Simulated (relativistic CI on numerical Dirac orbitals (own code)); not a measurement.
# Line list: Electric-dipole lines, Fl13+

Computed by Dirac-Coulomb-Breit CI, KLI orbitals optimised for each configuration, model QED, unscaled Slater integrals (own radial code, finite nucleus).

Configuration list (outside the closed core [Xe] 4f14 5d10): 5f14.6s2.6p6.6d, 5f14.6s2.6p6.7s, 5f14.6s2.6p6.6f, 5f14.6s2.6p5.6d2, 5f14.6s2.6p6.7p, 5f14.6s2.6p6.6g, 5f14.6s2.6p6.5g, 5f14.6s2.6p5.6d.6f, 5f14.6s2.6p6.7d, 5f14.6s2.6p6.8s, 5f14.6s.6p6.6d2, 5f13.6s2.6p6.6d2, 5f14.6s2.6p5.6d.7s, 5f13.6s2.6p6.6d.5g, 5f14.6s2.6p6.8p, 5f14.6s2.6p6.7f, 5f14.6s2.6p5.6d.6g, 5f13.6s2.6p6.6d.7s, 5f14.6s2.6p6.9s, 5f14.6s2.6p5.6d.7p, 5f14.6s.6p6.6d.6f, 5f14.6p6.6d3, 5f14.6p5.6d4. Double excitations out of closed p, d and f shells are left out; levels of such configurations are missing from the list, as are those of other unlisted configurations, and high levels can miss mixing partners. Some configurations lack a partner that the ground configuration has and come out too high, among them 5f14.6s2.6p5.6d.6f, 5f13.6s2.6p6.6d2, 5f14.6s2.6p5.6d.7s, 5f13.6s2.6p6.6d.5g, 5f14.6s2.6p5.6d.6g.

```csv
λ vac (nm),Lower,Upper,A (s⁻¹),gf,Branching (%)
9.8564,5f14.6s2.6p6.7p 2P°_1/2 [4],5f14.6s2.6p5.6d.7p 2P_1/2 [330],9.27e+11,2.70e+00,86.3
9.8671,5f14.6s2.6p6.7s 2S_1/2 [3],5f14.6s2.6p5.6d.7s 2P°_3/2 [319],1.12e+12,6.57e+00,92.7
9.8717,5f14.6s2.6p6.7s 2S_1/2 [3],5f14.6s2.6p5.6d.7s 2P°_1/2 [318],1.43e+12,4.19e+00,92.7
9.8744,5f14.6s2.6p6.7p 2P°_1/2 [4],5f14.6s2.6p5.6d.7p 2D_3/2 [329],9.06e+11,5.30e+00,90.1
9.8933,5f14.6s2.6p6.6d 2D_5/2 [2],5f14.6s2.6p5.6d2 2F°_7/2 [234],2.32e+11,2.73e+00,99.7
9.9980,5f14.6s2.6p6.6d 2D_3/2 [1],5f14.6s2.6p5.6d2 2D°_3/2 [168],1.01e+12,6.05e+00,98.1
10.031,5f14.6s2.6p6.6d 2D_5/2 [2],5f14.6s2.6p5.6d2 2P°_3/2 [219],6.11e+11,3.69e+00,99.9
10.071,5f14.6s2.6p6.6d 2D_5/2 [2],5f14.6s2.6p5.6d2 2F°_7/2 [213],5.41e+11,6.58e+00,99.7
10.082,5f14.6s2.6p6.6d 2D_5/2 [2],5f14.6s2.6p5.6d2 2D°_5/2 [209],8.24e+11,7.53e+00,100.0
11.157,5f14.6s2.6p5.6d2 2H°_11/2 [15],5f14.6s.6p6.6d2 4F_9/2 [337],3.89e+11,7.25e+00,50.2
11.208,5f14.6s2.6p5.6d2 4G°_7/2 [8],5f14.6s.6p6.6d2 4F_5/2 [326],4.42e+11,4.99e+00,54.0
11.229,5f14.6s2.6p5.6d2 4G°_9/2 [12],5f14.6s.6p6.6d2 4F_7/2 [331],3.54e+11,5.36e+00,47.9
11.280,5f14.6s2.6p6.6d 2D_5/2 [2],5f13.6s2.6p6.6d2 2D°_5/2 [138],1.91e+11,2.19e+00,99.8
11.311,5f14.6s2.6p6.6d 2D_5/2 [2],5f13.6s2.6p6.6d2 2F°_7/2 [137],2.12e+11,3.26e+00,99.6
11.356,5f14.6s2.6p6.6d 2D_3/2 [1],5f13.6s2.6p6.6d2 2F°_5/2 [97],2.66e+11,3.08e+00,99.9
13.977,5f14.6s2.6p6.6d 2D_3/2 [1],5f14.6s2.6p5.6d.7s 2F°_5/2 [45],1.95e+11,3.43e+00,100.0
14.120,5f14.6s2.6p6.6d 2D_5/2 [2],5f14.6s2.6p5.6d.7s 2F°_7/2 [50],1.22e+11,2.93e+00,100.0
16.676,5f14.6s2.6p6.6d 2D_3/2 [1],5f14.6s2.6p5.6d2 2F°_5/2 [32],3.78e+11,9.46e+00,99.5
16.693,5f14.6s2.6p6.7p 2P°_3/2 [22],5f14.6s2.6p5.6d.7p 2D_5/2 [297],3.18e+11,7.98e+00,66.0
16.762,5f14.6s2.6p5.6d2 2H°_11/2 [15],5f14.6s2.6p5.6d.6f 2I_13/2 [276],1.01e+11,5.93e+00,n/a
16.799,5f14.6s2.6p6.7p 2P°_1/2 [4],5f14.6s2.6p5.6d.7p 2D_3/2 [148],3.44e+11,5.82e+00,84.6
16.820,5f14.6s2.6p6.7p 2P°_1/2 [4],5f14.6s2.6p5.6d.7p 2P_1/2 [146],3.65e+11,3.10e+00,83.5
16.924,5f14.6s2.6p6.7s 2S_1/2 [3],5f14.6s2.6p5.6d.7s 2P°_3/2 [62],3.35e+11,5.75e+00,81.4
16.935,5f14.6s2.6p5.6d2 2G°_9/2 [23],5f14.6s2.6p5.6d.6f 2H_11/2 [293],1.44e+11,7.44e+00,n/a
16.990,5f14.6s2.6p6.7s 2S_1/2 [3],5f14.6s2.6p5.6d.7s 2P°_1/2 [61],3.51e+11,3.03e+00,99.9
17.157,5f14.6s2.6p5.6d2 4F°_5/2 [7],5f14.6s2.6p5.6d.6f 4G_7/2 [200],2.11e+11,7.45e+00,n/a
17.234,5f14.6s2.6p5.6d2 4G°_7/2 [8],5f14.6s2.6p5.6d.6f 2G_9/2 [203],2.16e+11,9.60e+00,n/a
17.334,5f14.6s2.6p6.6d 2D_5/2 [2],5f14.6s2.6p5.6d2 2P°_3/2 [35],2.15e+11,3.88e+00,99.5
17.470,5f14.6s2.6p5.6d2 4D°_1/2 [6],5f14.6s2.6p5.6d.6f 4F_3/2 [187],2.22e+11,4.06e+00,n/a
17.481,5f14.6s2.6p5.6d2 4D°_3/2 [5],5f14.6s2.6p5.6d.6f 4F_5/2 [185],1.15e+11,3.15e+00,n/a
17.538,5f14.6s2.6p5.6d2 4G°_9/2 [12],5f14.6s2.6p5.6d.6f 2H_11/2 [239],1.75e+11,9.70e+00,n/a
17.551,5f14.6s2.6p5.6d2 4G°_7/2 [8],5f14.6s2.6p5.6d.6f 4G_9/2 [197],1.07e+11,4.95e+00,n/a
17.564,5f14.6s2.6p5.6d2 2G°_7/2 [16],5f14.6s2.6p5.6d.6f 2G_9/2 [254],2.32e+11,1.07e+01,n/a
17.595,5f14.6s2.6p5.6d2 4D°_7/2 [11],5f14.6s2.6p5.6d.6f 4F_9/2 [237],1.24e+11,5.73e+00,n/a
17.607,5f14.6s2.6p5.6d2 2H°_11/2 [15],5f14.6s2.6p5.6d.6f 4H_13/2 [252],1.95e+11,1.27e+01,n/a
17.735,5f14.6s2.6p6.6d 2D_5/2 [2],5f14.6s2.6p5.6d2 2F°_7/2 [34],2.09e+11,7.90e+00,100.0
17.763,5f14.6s2.6p5.6d2 2H°_11/2 [15],5f14.6s2.6p5.6d.6f 4H_13/2 [245],1.06e+11,7.04e+00,n/a
17.839,5f14.6s2.6p5.6d2 2F°_7/2 [19],5f14.6s2.6p5.6d.6f 2G_9/2 [255],1.42e+11,6.78e+00,n/a
17.841,5f14.6s2.6p5.6d2 2G°_9/2 [23],5f14.6s2.6p5.6d.6f 4G_11/2 [261],2.23e+11,1.28e+01,n/a
17.878,5f14.6s2.6p5.6d2 2F°_5/2 [32],5f14.6s2.6p5.6d.6f 2G_7/2 [302],5.62e+11,2.16e+01,n/a
17.954,5f14.6s2.6p5.6d2 2G°_9/2 [28],5f14.6s2.6p5.6d.6f 2H_11/2 [293],2.87e+11,1.67e+01,n/a
18.067,5f14.6s2.6p5.6d2 4G°_11/2 [25],5f14.6s2.6p5.6d.6f 2I_13/2 [276],3.40e+11,2.33e+01,n/a
18.369,5f14.6s2.6p5.6d2 2F°_7/2 [34],5f14.6s2.6p5.6d.6f 2G_9/2 [304],4.63e+11,2.34e+01,n/a
19.247,5f14.6s2.6p5.6d2 4D°_5/2 [10],5f14.6s2.6p5.6d.6f 4D_7/2 [175],1.20e+11,5.33e+00,n/a
19.268,5f14.6s2.6p5.6d2 4G°_9/2 [12],5f14.6s2.6p5.6d.6f 2H_11/2 [190],8.77e+10,5.86e+00,n/a
```

Terms are leading LS components. Brackets give the number of a level in order of energy, since labels repeat. The list gives strong lines, with weight on those to low levels, without lines whose two gauges differ by over a factor of 2.5, among the lowest 400 of 1014 levels, so that lines to higher ones, which can be the strongest, are missing. Levels whose partners in the same complex of configurations lie outside the list can be far off, and so can their lines. Rates are taken at the computed energies, electric ones in the length gauge.

At this charge transitions that keep the count of f electrons are usually good to a few per cent. Terms inside the open d or f shell come out 10 to 20 % too wide with unscaled integrals. Levels and lines within the n = 5 or 6 shells can be off by up to 10 % or somewhat more, and those that change n by about 2 %, since core polarisation is missing. Levels that differ in their count of f electrons can be misplaced by several ten thousand cm⁻¹, since the correlation energy of f electrons is missing or only estimated; rates across such gaps can be off by orders of magnitude.

LS names give the leading component of a level, which can be under half, so a name can repeat, a term be missing and a line seem to break the LS rules.

The run behind this took 5.8 s on one thread of Arm Neoverse N1. The host was shared with other jobs.
